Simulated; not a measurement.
Reactions of `[SiH3][SbH2]`.

Program: an electronic-structure code. Geometries: PBE0-D4/def2-TZVP. ΔE: electronic, gas phase. CCSD(T)/CBS is the MP2 limit (def2-TZVPP, def2-QZVPP) plus CCSD(T) − MP2 in def2-TZVPP, frozen cores. This one scheme is used for every species. Functionals use def2-TZVPP. Elements past krypton have def2 core potentials. For As, I, In, Sb, Se, Sn outer-core shells are correlated without core-valence functions, which leaves a few kJ/mol of doubt a bond. Scalar relativity is left out up to krypton. One conformer a species, not always the lowest.

| reaction | ωB97M-V (kcal/mol) | ωB97X-V (kcal/mol) |
| --- | --- | --- |
| `[SiH3][SbH2]` + `C=N[Si](N)(N)F` → `C=N[SiH2][SbH2]` + `N[SiH](N)F` | 4.5 | 4.6 |
| `[SiH3][SbH2]` + `[SiH3][O][AlH][O][SiH3]` → `[SiH3][O][SbH2]` + `[SiH3][O][AlH][SiH3]` | 46.4 | 44.1 |
| `[SiH3][SbH2]` + `CC(=N)O` → `C/C(O)=[N]\[SbH2]` + SiH₄ | 13.2 | 12.8 |
| `[SiH3][SbH2]` + HI → `[SiH3]I` + `[SbH3]` | -12.0 | -11.9 |
| `[SiH3][SbH2]` + `CO[AsH2]` → `CO[AsH][SiH3]` + `[SbH3]` | 4.3 | 4.3 |
| `[SiH3][SbH2]` + NH₃ → `[NH2][SbH2]` + SiH₄ | 13.7 | 13.1 |
| `[SiH3][SbH2]` + `COCS` → `COCS[SiH3]` + `[SbH3]` | -6.0 | -5.7 |
| `[SiH3][SbH2]` + `SC[O][SnH3]` → `SC[SiH2][SbH2]` + `[OH][SnH3]` | -15.2 | -14.1 |
| `[SiH3][SbH2]` + `C[CH2][In]([Cl])[Cl]` → `CC[SiH2][SbH2]` + `[Cl][InH][Cl]` | -2.6 | -2.3 |
| `[SiH3][SbH2]` + `NC(Cl)=[Se]` → `[SiH3]NC(Cl)=[Se]` + `[SbH3]` | -3.2 | -2.8 |

Problem. Give the CCSD(T)/CBS values in the same order. (Estimate.)

Solution. The calculation gave: 3.6, 45.8, 12.7, -11.5, 5.0, 14.5, -4.8, -16.1, -0.8, -2.8 kcal/mol.

Largest T1 diagnostic: 0.016, for `NC(Cl)=[Se]`.

Wall-clock times of runs on species here (2 to 13 atoms): PBE0-D4/def2-TZVPP single point (27 runs), 0.35 to 12 s each on 2 to 4 threads; PBE0-D4/def2-TZVP vibrational analysis (19 runs), 3.5 s to 13 min each on 2 to 4 threads, plus one NVIDIA H100 GPU for one of the runs. They ran on various AMD EPYC, Arm Neoverse and Intel Xeon processors (where recorded). Some hosts and some GPUs were shared, and the program was a development build.
